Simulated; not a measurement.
Basis sets compared for C6H9Cl3MnN3⁻ (relaxed from a model of fac-[MnCl3(NCMe)3]-, whose bonding it doesn't keep). Charge -1, multiplicity 6. Geometry PBE-D4/def2-SVP. The program on 2 threads of AMD EPYC 7R13 on a shared host and a share (18 GiB) of an NVIDIA H100 80GB HBM3; times are rough, and most runs start from earlier orbitals.

Cartesian coordinates in Å:
```
C -3.529 2.050 -1.329
C -2.144 2.225 -0.922
C -0.601 -1.208 1.036
C -0.722 -1.670 2.406
C 2.468 -2.425 -1.950
C 2.674 -1.068 -1.473
Cl 2.452 -0.239 2.027
Cl 1.396 2.262 -0.957
Cl -0.811 1.844 2.408
Mn 0.885 1.136 0.973
N -4.646 1.907 -1.656
N -0.456 -0.766 -0.043
N 2.309 -3.522 -2.333
H -1.486 1.458 -1.376
H -2.030 2.144 0.183
H -1.757 3.216 -1.232
H -1.205 -0.853 2.983
H 0.311 -1.799 2.795
H -1.301 -2.611 2.473
H 2.749 -1.040 -0.362
H 1.837 -0.398 -1.754
H 3.607 -0.643 -1.895
```

Single mean-field runs in def2-TZVP are fitted with def2-universal-jkfit. In the sextet geometry the species has come apart into loosely held pieces.

```json
{"level": "PBE-D4/def2-SVP", "functions": "256", "energy (Eh)": "-2928.0216", "HOMO (eV)": "-1.63", "LUMO (eV)": "0.79", "wall time": "6.5 s"}
{"level": "PBE0-D4/def2-SVP", "functions": "256", "energy (Eh)": "-2928.1967", "HOMO (eV)": "-3.63", "LUMO (eV)": "2.16", "wall time": "8 s"}
```

**Question.** Estimate the rows for PBE-D4/def2-TZVP (with forces), PBE0-D4/def2-TZVP.

**Answer.** 
```
                         level  functions  energy (Eh)  HOMO (eV)  LUMO (eV)  wall time
PBE-D4/def2-TZVP (with forces)        489   -2929.1122      -2.09       0.30        8 s
             PBE0-D4/def2-TZVP        489   -2929.2673      -3.97       1.83        8 s
```
